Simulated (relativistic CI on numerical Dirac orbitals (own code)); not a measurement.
One change at a time: Fr26+

Base calculation: Dirac-Coulomb-Breit CI, KLI orbitals optimised for each configuration, model QED (radiative potential, 1s self-energy scaled to tabulated hydrogen-like ionisation energies), unscaled Slater integrals.

Configuration list (outside the closed core [Kr]): 4d¹⁰4f¹⁴5s, 4d¹⁰4f¹⁴5p, 4d¹⁰4f¹³5s², 4d¹⁰4f¹⁴5d, 4d¹⁰4f¹²5s5p², 4d¹⁰4f¹³5s5p, 4d¹⁰4f¹⁴5f, 4d¹⁰4f¹²5s²5p, 4d¹⁰4f¹³5p², 4d¹⁰4f¹⁴5g, 4d¹⁰4f¹²5s5d², 4d¹⁰4f¹²5s²5d, 4d¹⁰4f¹³5p5d, 4d¹⁰4f¹³5s5d, 4d¹⁰4f¹⁴6s, 4d¹⁰4f¹²5s5p5d, 4d¹⁰4f¹²5s5f², 4d¹⁰4f¹²5s²5f, 4d¹⁰4f¹³5d², 4d¹⁰4f¹³5p5f, 4d¹⁰4f¹⁴6p, 4d⁹4f¹⁴5s², 4d¹⁰4f¹³5s5f, 4d¹⁰4f¹³5s6s, 4d⁹4f¹³5s²5p, 4d¹⁰4f¹⁴6d, 4d⁹4f¹⁴5p², 4d¹⁰4f¹²5s5p5f, 4d¹⁰4f¹³5s6p, 4d⁹4f¹⁴5s5p, 4d¹⁰4f¹⁴6f, 4d⁹4f¹³5s5p², 4d¹⁰4f¹⁴7s, 4d¹⁰4f¹³5s5g, 4d¹⁰4f¹²5s5p5g, 4d⁹4f¹³5s²5d. Levels of other configurations are missing.

Variants: (1) valence Slater integrals scaled by 0.9; (2) configuration mixing switched off. Shifts of the energy above 4d¹⁰4f¹⁴5s ²S1/2, in cm⁻¹, for the lowest level and the first level of each name with at least 55 % of one term (blank where a level changes its place among those of its configuration and J or its character, or is not in the variant):

```
                Level     Base   Δ(1)    Δ(2)
     4d¹⁰4f¹⁴5s ²S1/2        0      0       0
    4d¹⁰4f¹⁴5p ²P°1/2   474419  -1211   -6768
   4d¹⁰4f¹³5s² ²F°7/2   730161  +1774   +9961
   4d¹⁰4f¹³5s² ²F°5/2   792596  +1695   +9972
    4d¹⁰4f¹⁴5p ²P°3/2   871487  -1211   -6902
   4d¹⁰4f¹³5s5p ⁴G5/2  1213900  +2555   -7259
  4d¹⁰4f¹³5s5p ⁴G11/2  1546667  +2673   -7280
   4d¹⁰4f¹³5s5p ²D3/2  1555835  +2043   -5821
   4d¹⁰4f¹³5s5p ⁴F9/2  1567230   +619   -6901
   4d¹⁰4f¹³5s5p ⁴D1/2  1598471  +3851   -5809
     4d¹⁰4f¹⁴5d ²D3/2  1607111  -1468   -8456
   4d¹⁰4f¹³5s5p ²G9/2  1617944  +1062   -6673
   4d¹⁰4f¹³5s5p ²F7/2  1651272          +1410
     4d¹⁰4f¹⁴5d ²D5/2  1683360  -2066  -11113
4d¹⁰4f¹²5s²5p ⁴G°11/2  1941767  +4032    +717
   4d¹⁰4f¹³5p² ⁴F°9/2  2046065  +2867   -2044
  4d¹⁰4f¹³5p² ²H°11/2  2057453  +2403  +10585
   4d¹⁰4f¹³5p² ²D°5/2  2063471  +1754  +10989
4d¹⁰4f¹²5s²5p ²K°13/2  2068787  -2955    +928
4d¹⁰4f¹²5s²5p ²H°11/2  2072890  -3120   +1461
   4d¹⁰4f¹³5p² ²G°9/2  2078388   +214   +7977
```

At this charge transitions that keep the count of f electrons are usually good to a few per cent. Levels that differ in their count of f electrons can be misplaced by several ten thousand cm⁻¹, since the correlation energy of f electrons is missing or only estimated; rates across such gaps can be off by orders of magnitude.

Ionisation energy from one configuration of each of the two ions, the ground ones as tabulated or assumed: base 823.57 eV. The NIST ASD value (theoretical) is 850 ± 40 eV.

LS names give the leading component of a level, which can be under half, so a name can repeat, a term be missing and a line seem to break the LS rules.

Time and hardware: 3 timed runs behind this needed 14 to 15 s of wall time each, on one thread (processor not recorded).
